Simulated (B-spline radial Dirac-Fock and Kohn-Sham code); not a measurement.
The Fe-like isoelectronic sequence (26 electrons), Z = 89 to 101

These are calculated numbers from a radial finite-basis atomic code; the model is relaxed Dirac-Fock hole states (ΔSCF) with Breit and QED corrections and a finite nucleus. Binding energies in eV, tabulated ground configurations ([Ar] 3d8 throughout). No correlation.

```csv
ion,2s,2p1/2,3s,3p1/2,outermost level,NIST ionisation energy
Ac⁶³⁺,24017.3,23276.1,8842.2,8522.9,7163.7 (3d),7088 ± 19
Th⁶⁴⁺,24748.7,23993.8,9121.7,8796.4,7377.5 (3d),7299 ± 24
Pa⁶⁵⁺,25498.1,24728.0,9407.6,9075.8,7594.6 (3d),7510 ± 30
U⁶⁶⁺,26262.7,25478.9,9699.0,9361.2,7814.9 (3d),7730 ± 40
Np⁶⁷⁺,27046.9,26247.4,9997.3,9652.8,8038.3 (3d),7950 ± 40
Pu⁶⁸⁺,27846.6,27033.6,10301.2,9950.6,8265.1 (3d),8170 ± 50
Am⁶⁹⁺,28666.2,27838.2,10612.0,10254.9,8495.0 (3d),8390 ± 50
Cm⁷⁰⁺,29505.9,28661.9,10929.8,10565.9,8728.2 (3d),8620 ± 60
Bk⁷¹⁺,30364.2,29505.0,11254.1,10883.5,8964.7 (3d),8850 ± 60
Cf⁷²⁺,31242.3,30368.3,11585.3,11208.2,9204.4 (3d),9090 ± 70
Es⁷³⁺,?,?,?,?,?,?
Fm⁷⁴⁺,33061.5,32158.0,12269.3,11879.0,9693.5 (3d),9570 ± 90
Md⁷⁵⁺,34004.2,33085.9,12622.6,12225.7,9943.0 (3d),9810 ± 100
```

Q: Fill in the row of Es⁷³⁺.

A: 2s 32141.4, 2p1/2 31252.4, 3s 11923.7, 3p1/2 11539.9, outermost 9447.3 (3d), NIST 9330 ± 90 eV.

NIST's values are for the lowest levels; a dash marks a value that is missing or belongs to another shell. Their kind here: theoretical. Where a p, d or f shell is open in either ion the computed value averages over both j values and all terms, while the table refers to the lowest levels; that difference holds spin-orbit splitting (largest in heavy or highly charged ions), term energies where several electrons share open shells, and correlation, and it can reach 10 % or more.
